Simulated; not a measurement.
Results of a calculation; reference values are marked as such.
Question: Spin polarisation of the 6d5 shell in Hs2+. Start: [Rn] 5f14 6d(up 2.5, down 2.5) 7s(up 0.5, down 0.5); electrons of 6d are moved from spin down to spin up, other shells keep equal spins. Level of theory: non-relativistic Kohn-Sham, PBE, spin-polarised, spherical densities, point nucleus (a radial shooting solver on a logarithmic mesh with Libxc functionals). Estimate the energy gained and the exchange splitting at a moment of 5 Bohr magnetons.

Answer: At moment 5 the spin-polarisation energy is -3.934 eV and the 6d exchange splitting 3.162 eV, that is 0.632 eV per Bohr magneton; E = -I m^2/4 would give I = 0.629 eV.

Timing: two timed runs behind this took 0.32 s of wall time each, on one thread (processor not recorded).
